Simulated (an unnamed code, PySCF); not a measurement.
C₂H₁₁ClO₂Si₃, SMILES C[Si](C)(O[SiH3])O[SiH2]Cl.

Geometry optimised at PBE0-D3(BJ)/def2-SVP. The structure was generated by enumeration, and PubChem lists no compound with its InChIKey, so it may never have been made. Other conformers were not sampled.

Vertical ionisation energy (IE) and electron affinity (EA) in eV. Rows of orbital energies are one-electron estimates. Where ΔSCF, EOM or ADC give a negative EA the extra electron is unbound and the value depends on the basis.

```json
[
 {"level": "−ε(HOMO), −ε(LUMO), B3LYP/def2-SVP (PySCF)", "IE": "7.97", "EA": "-0.48"},
 {"level": "ΔSCF, PBE0/def2-SVPD (unnamed code), final states of multiplicity 2 and 2", "IE": "(withheld)", "EA": "(withheld)"}
]
```

**Question.** Fill in the missing entries. (The exact figures need the calculation; the answer reports its results.)

**Answer.** 
- ΔSCF, PBE0/def2-SVPD (unnamed code), final states of multiplicity 2 and 2, IE: 9.94
- ΔSCF, PBE0/def2-SVPD (unnamed code), final states of multiplicity 2 and 2, EA: -1.14

**Question.** What vertical singlet–triplet gap does ΔSCF give with PBE0/def2-SVPD (unnamed code)? (An estimate is asked for; the answer gives what the named calculation found.)

**Answer.** 7.06 eV (triplet above singlet where positive).
